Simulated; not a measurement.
Charge is removed step by step from the 7s down level of neutral americium, starting from [Rn] 5f7 7s(up 1, down 1). All-electron calculation, scalar-relativistic Kohn-Sham, BLYP, spin-polarised, spherical densities, finite nucleus; open shells are filled with parallel spins first (spin-orbit coupling, left out, can overturn this in heavy ions); Fermi nuclear charge, rms radius 5.9048 fm. Program: a radial shooting solver on a logarithmic mesh with Libxc functionals.

| removed (e) | E - E(0) (eV) | eigenvalue (eV) | E minus straight line (eV) |
|---|---|---|---|
| 0 | 0.000 | -3.526 | 0.000 |
| 0.1 | 0.375 | -3.989 | -0.218 |
| 0.2 | 0.797 | -4.458 | -0.389 |
| 0.3 | 1.267 | -4.935 | -0.513 |
| 0.4 | 1.784 | -5.419 | -0.589 |
| 0.5 | 2.350 | -5.910 | -0.617 |
| 0.6 | 2.965 | -6.408 | -0.595 |
| 0.7 | 3.631 | -6.912 | -0.522 |
| 0.8 | 4.347 | -7.424 | -0.399 |
| 0.9 | 5.115 | -7.939 | -0.225 |
| 1 | 5.933 | -8.421 | 0.000 |

Removing the whole electron costs 5.933 eV by Delta-SCF, against 3.526 eV from minus the eigenvalue at the starting occupation. Slater's transition state (half an electron removed) gives 5.910 eV. Integrating minus the eigenvalue over the occupation (Janak's theorem) gives 5.937 eV. In this scalar-relativistic scheme the density is built from large components alone, so the theorem holds only approximately. The mean slope of the eigenvalue, de/dn, is 4.89 eV per electron. Ionisation energy of Am in the NIST Atomic Spectra Database: 5.974 eV (measured).

Time and hardware: 11 timed runs behind this took 0.33 to 0.35 s of wall time each (median 0.34 s), on one thread (processor not recorded).
